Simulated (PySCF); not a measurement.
## Si2GePH9NF

Si2GePH9NF is a small molecule, neutral, singlet. The structure, one conformer, was relaxed in the gas phase by PBE0-D3(BJ)/def2-SVP. No frequency run checks that it is a minimum.

SMILES: [F][GeH]([NH][SiH3])[PH][SiH3]

Coordinates in Å:
```
Ge1     0.567   -0.812   -1.256
N2     -0.566   -1.334    0.069
Si3    -0.251   -1.352    1.786
F4      1.815   -2.020   -1.462
P5      1.590    1.136   -0.574
Si6    -0.403    2.172   -0.236
H7     -0.204   -0.806   -2.585
H8     -1.366   -1.869   -0.259
H9      0.919   -0.451    2.008
H10     0.073   -2.715    2.312
H11    -1.436   -0.841    2.541
H12     1.745    1.615   -1.913
H13    -1.466    1.751   -1.201
H14    -0.847    1.856    1.152
H15    -0.180    3.642   -0.369
```

Shieldings: GIAO PBE0/pcSseg-1. Shifts are against computed references at the same level: H TMS (σ 31.27 ppm), Si TMS (σ 352.0 ppm). Core levels by delta-SCF with SCAN, pcX-2 on the ionised atom and pcseg-1 elsewhere, spin-free X2C (2p3/2 is the spin-free 2p value less a third of a first-order spin-orbit splitting); from the vacuum level, for chosen atoms.

Problem. Give the shieldings and core levels atom by atom.

Solution. 
| atoms | bonded to | σ (ppm) | δ (ppm) | core level (eV) |
| --- | --- | --- | --- | --- |
| Ge1 | 1 F + 1 N + 1 P + 1 H | 1251.8 | - | - |
| N2 | 1 Ge + 1 Si + 1 H | 231.1 | - | 1s 404.32 |
| Si3 | 1 N + 3 H | 404.6 | -52.6 | 2p3/2 107.10 |
| F4 | 1 Ge | 319.1 | - | 1s 690.66 |
| P5 | 1 Ge + 1 Si + 1 H | 614.8 | - | 2p3/2 136.17 |
| Si6 | 1 P + 3 H | 429.8 | -77.8 | 2p3/2 106.93 |
| H7 | 1 Ge | 25.32 | 5.95 | - |
| H8 | 1 N | 30.56 | 0.70 | - |
| H9 H10 H11 | 1 Si | 26.54 | 4.73 | - |
| H12 | 1 P | 30.03 | 1.24 | - |
| H13 H14 H15 | 1 Si | 27.22 | 4.05 | - |

Values are those of this one static structure, with the three H of a rotating XH3 group averaged; atoms that internal rotation interchanges would show their mean in an NMR spectrum.

Problem. By CAM-B3LYP/def2-SVPD (TDDFT singlets, Tamm-Dancoff triplets, ionisation by delta-SCF), where does absorption start, and what does vertical ionisation take?

Solution. The lowest singlet lies at 6.21 eV (f 0.036), the strongest of the first 6 at 6.46 eV (f 0.044), the lowest triplet at 5.39 eV; vertical ionisation takes 9.55 eV.

Shieldings and excitations lack spin-orbit coupling, which matters at and next to atoms heavier than Zn.

Time and hardware: 3 timed runs behind this (inputs of 15 atoms) took 50 s to 6 min of wall time each, on one thread of Arm Neoverse V2. Of these: PBE0/pcSseg-1 NMR shielding, 50 s; TDDFT CAM-B3LYP/def2-SVPD, 6 min. Each time covers all that its run computed. The hosts were shared, so the times are rough.
